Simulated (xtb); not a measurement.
CH6Cl2Si2, SMILES Cl[SiH2]C[SiH2]Cl. All values are semi-empirical tight-binding results from xtb (GFN2-xTB unless named), good for trends rather than for accurate numbers. Geometry: GFN2-xTB. Other conformers were not sampled.

Problem. Estimate the properties. (An estimate is asked for; the answer gives what the named calculation found.)

Solution. 
```
Item                                              Value
----------------------------------------  -------------
orbital gap                                     5.62 eV
dipole moment                                    1.92 D
zero-point energy                         39.2 kcal/mol
G − E(el) at 298.15 K (modified RRHO)     17.5 kcal/mol
static polarisability (D4 model)             95.9 bohr³
solvation energy, GFN2-xTB/ALPB(water)    -0.9 kcal/mol
solvation energy, GFN2-xTB/ALPB(octanol)  -4.2 kcal/mol
```
